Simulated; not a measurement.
Species: Rn2+. Configuration: [Hg] 6p4. Method: Dirac Kohn-Sham, PBE, spin-unpolarised, spherical densities, finite nucleus; open shells fill j = l - 1/2 first; Fermi nuclear charge, rms radius 5.6915 fm; computed with a radial shooting solver on a logarithmic mesh with Libxc functionals.

Spin-orbit splittings of the eigenvalues, e(l+1/2) - e(l-1/2), with zeta = 2 splitting/(2l+1) and mean radii in bohr:

| shell | occ. | splitting (eV) | zeta (eV) | <r> j=l-1/2 | <r> j=l+1/2 |
|---|---|---|---|---|---|
| 2p | 6 | 2750 | 1834 | 0.05103 | 0.06045 |
| 3p | 6 | 622.1 | 414.7 | 0.1532 | 0.1703 |
| 3d | 10 | 130.3 | 52.10 | 0.1475 | 0.1526 |
| 4p | 6 | 156.4 | 104.2 | 0.3563 | 0.3915 |
| 4d | 10 | 29.13 | 11.65 | 0.3924 | 0.4033 |
| 4f | 14 | 7.042 | 2.012 | 0.4044 | 0.4101 |
| 5p | 6 | 32.68 | 21.79 | 0.8114 | 0.8953 |
| 5d | 10 | 4.436 | 1.775 | 1.055 | 1.089 |
| 6p | 4 | 4.343 | 2.895 | 2.083 | 2.327 |

Time and hardware: the calculation behind this took 0.2 s on one thread (processor not recorded).
